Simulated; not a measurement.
A nudged elastic band was laid between two geometries of CH$_{5}$AlClO (9 atoms, charge 1, multiplicity 1).

Method: RKS BHLYP-D4/def2-SVP.

| Property | Result |
| --- | --- |
| movable images | 5 |
| climbing image | yes |
| spring | 5.0 eV/Å² |
| optimiser | quadratic models (default) |
| start path | IDPP |
| force threshold | 0.05 eV/Å |
| iteration limit | 60 |
| end points | relaxed |

First end point:

```xyz
9
Properties=species:S:1:pos:R:3
O 1.276 0.545 -0.479
C -0.169 0.101 -0.591
Al -0.839 -0.752 1.108
Cl -2.670 -1.657 0.864
H 1.664 0.971 -1.258
H 1.534 1.011 0.328
H -0.731 0.981 -0.912
H -0.141 -0.613 -1.415
H 0.075 -0.588 2.354
```

Last end point:

```xyz
9
Properties=species:S:1:pos:R:3
O 1.137 0.829 -0.418
C -0.133 0.027 -0.609
Al -0.909 -0.606 1.140
Cl -2.790 -1.410 0.922
H 1.581 1.146 -1.218
H 1.783 0.493 0.220
H -0.795 0.734 -1.110
H 0.118 -0.773 -1.310
H 0.008 -0.441 2.384
```

Q: What changes between the two ends?

A: No bond is made or broken. The height of O1 over the plane of its neighbours goes from 0.25 to -0.25 Å. The two ends are copies of one structure, up to a mirror image or an exchange of like atoms.

Q: Give the energies along the band, and the barrier.

A: The forces met the threshold. The highest image is number 3 of 0 to 6, 0.8 kcal/mol above the ends, which have the same energy within 2 meV. A vibrational analysis at the climbing image gives one clearly imaginary mode, 407i cm⁻¹: a first-order saddle point. Limits of this set-up: the dipole of an ion depends on the origin.

```
image  path coordinate (Å)  energy (kcal/mol)  height of O1 over the plane of its neighbours (Å)
    0                 0.00                0.0                                               0.25
    1                 0.18                0.1                                               0.24
    2                 0.37                0.3                                               0.18
    3                 0.55                0.8                                               0.00
    4                 0.73                0.3                                              -0.17
    5                 0.90                0.1                                              -0.24
    6                 1.08                0.0                                              -0.25
```

Q: What is the geometry of the highest image?

A: 
```xyz
9
Properties=species:S:1:pos:R:3:forces:R:3
O 1.192 0.685 -0.473 -0.03 -0.02 0.02
C -0.167 0.055 -0.630 -0.01 0.00 -0.02
Al -0.876 -0.669 1.109 0.02 0.01 -0.01
Cl -2.729 -1.542 0.953 0.01 0.00 0.00
H 1.665 1.078 -1.218 0.00 0.00 0.01
H 1.650 0.726 0.375 0.01 0.01 0.00
H -0.791 0.847 -1.046 0.00 0.01 -0.01
H -0.026 -0.719 -1.386 0.00 0.00 -0.01
H 0.082 -0.460 2.317 0.00 0.00 0.01
```

Q: What are the harmonic wavenumbers there?

A: 406i, 81, 86, 230, 244, 426, 548, 608, 683, 690, 821, 967, 1271, 1336, 1495, 1677, 2075, 3182, 3263, 3811, 3922 cm⁻¹.

Time of the run: 96 s on 1 thread of AMD EPYC 7R43 64-Core Processor (Zen 3), on a shared host, peak memory 0.18 GiB.
